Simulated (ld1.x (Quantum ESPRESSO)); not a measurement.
hafnium: excitation energies, all-electron against TM

Hf, norm-conserving Troullier–Martins (Kleinman–Bylander form), made with ld1.x (Quantum ESPRESSO) 7.5 (BLYP, fully relativistic). Core [Kr] 4d10 4f14, reference 5s2 5p6 5d2 6s2 6p0. Waves: 5s (bound): rc 1.65 bohr; 5p (bound): rc 1.75 bohr; 5d (bound): rc 1.95 bohr. Local part: the d channel. Core correction: a·sin(br)/r model core inside 1.15 bohr.

Open shells are filled in proportion to 2j + 1 (rel_dist='average').

Occupied shells without a wave of their own: 6s. They enter only through the test configuration that unscreens the potential, and ld1.x also counts them in the model core charge.

Energies are relative to the spin-unpolarised reference configuration 5s2 5p6 5d2 6s2 6p0; without spin polarisation the order of configurations can differ from experiment. The d channel is local and has no spin–orbit splitting in the pseudo-atom.

ld1.x takes every shell without a wave as core, so the model core holds the 6s electrons as well and exchange and correlation see them twice. This cancels in the reference configuration, but the file is broken for other ones, and its errors say nothing about a proper core correction.

| valence configuration | charge | ΔE all-electron (eV) | error AE − PS (meV) |
| --- | --- | --- | --- |
| 5s2 5p6 5d2 6s1 6p0 | +1 | 7.905 | +451 |
| 5s2 5p6 5d2 6s0 6p0 | +2 | 22.181 | +964 |
| 5s2 5p6 5d1 6s0 6p0 | +3 | 43.984 | +1174 |
| 5s1 5p6 5d2 6s2 6p0 | +1 | 72.796 | -504 |
| 5s2 5p6 5d2 6s0 6p2 | 0 | 7.902 | +927 |
| 5s2 5p6 5d0 6s0 6p0 | +4 | 76.851 | +1344 |
| 5s2 5p6 5d3 6s0 6p0 | +1 | 10.000 | +778 |

Levels in the configuration 5s2 5p6 5d2 6s0 6p0:

| level | all-electron (eV) | pseudo (eV) |
| --- | --- | --- |
| 5s j=1/2 | -81.820 | -81.400 |
| 5p j=1/2 | -56.091 | -55.677 |
| 5p j=3/2 | -48.285 | -47.884 |
| 5d j=3/2 | -17.057 | -16.510 |
| 5d j=5/2 | -16.490 | -16.510 |

ld1.x printed “convergence not achieved” for 4 of the counted tests; their residual had stalled under 1e-8, short of the target of 1e-14.

The potential misses its own reference levels by up to 0.4 eV.

The calculation behind this took 3.6 s on one thread (processor not recorded).
